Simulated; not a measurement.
Energy difference R1 + 2 R2 → P1, each structure at its B3LYP-D3(BJ)/def2-TZVP stationary point, reached from a drawn start (curvature not checked).
R1, AuH3OS (SMILES [OH2]->[Au][SH]) (charge 0, multiplicity 1):
```xyz
6

Au    -0.4474    -0.1729    -0.3025
S     -2.6881    -0.0022    -0.5147
H     -2.8754     0.8468     0.5134
O      1.7655    -0.3866    -0.1493
H      2.2138     0.4622    -0.2529
H      2.0314    -0.7472     0.7058
```
P1, AuH7O3S (SMILES O.O.[OH2]->[Au][SH]) (charge 0, multiplicity 1):
| atom | x (Å) | y (Å) | z (Å) |
|---|---|---|---|
| Au | -1.3551 | 0.1105 | -0.1414 |
| S | -3.3541 | 0.2413 | 0.9069 |
| H | -4.1193 | 0.1907 | -0.1997 |
| O | 0.6107 | -0.0215 | -1.0510 |
| H | 1.1105 | 0.7552 | -0.7185 |
| H | 1.0083 | -0.8385 | -0.6806 |
| O | 1.3901 | 2.3707 | 0.0343 |
| H | 1.7786 | 2.4098 | 0.9155 |
| H | 0.4878 | 2.7022 | 0.1337 |
| O | 1.0858 | -2.3638 | 0.2725 |
| H | 0.2251 | -2.3458 | 0.7131 |
| H | 1.1312 | -3.2109 | -0.1846 |
R2: H2O (SMILES O), charge 0, multiplicity 1.

P less R. No zero-point or thermal terms; no spin–orbit coupling. One arrangement of each flexible species, with no search for the lowest. No counterpoise correction.

Frozen-core correlation throughout.

Run with Gaussian orbitals. No computed number here is a measurement. Elements past Kr take the def2 small-core potentials, without spin–orbit coupling.

Total energies in hartree:

```json
[
 {"structure": "R1", "PBE/def2-TZVPPD": "-610.843897", "PBE0/def2-TZVPPD": "-610.826933", "CCSD(T)/def2-SVPD": "-609.463166"},
 {"structure": "P1", "PBE/def2-TZVPPD": "-763.643698", "PBE0/def2-TZVPPD": "-763.625129", "CCSD(T)/def2-SVPD": "-761.903622"},
 {"structure": "R2", "PBE/def2-TZVPPD": "-76.383563", "PBE0/def2-TZVPPD": "-76.383289", "CCSD(T)/def2-SVPD": "-76.202134"}
]
```

Q: Work out the reaction energy at each level in eV (1 hartree = 27.21139 eV), and say how far PBE/def2-TZVPPD lies from CCSD(T)/def2-SVPD.

A: 
- PBE/def2-TZVPPD: (-763.643698) − (-610.843897) − 2 × (-76.383563) = -0.032675 hartree = -0.889 eV
- PBE0/def2-TZVPPD: (-763.625129) − (-610.826933) − 2 × (-76.383289) = -0.031618 hartree = -0.860 eV
- CCSD(T)/def2-SVPD: (-761.903622) − (-609.463166) − 2 × (-76.202134) = -0.036188 hartree = -0.985 eV
PBE/def2-TZVPPD less CCSD(T)/def2-SVPD: 0.096 eV. CCSD(T)/def2-SVPD is the level counted from, and no exact or measured value. The two levels differ in basis as well as method: without counterpoise correction, basis-set superposition in the small def2-SVPD basis overbinds the added waters and can be as large as this difference, which is therefore not the functional's own miss.
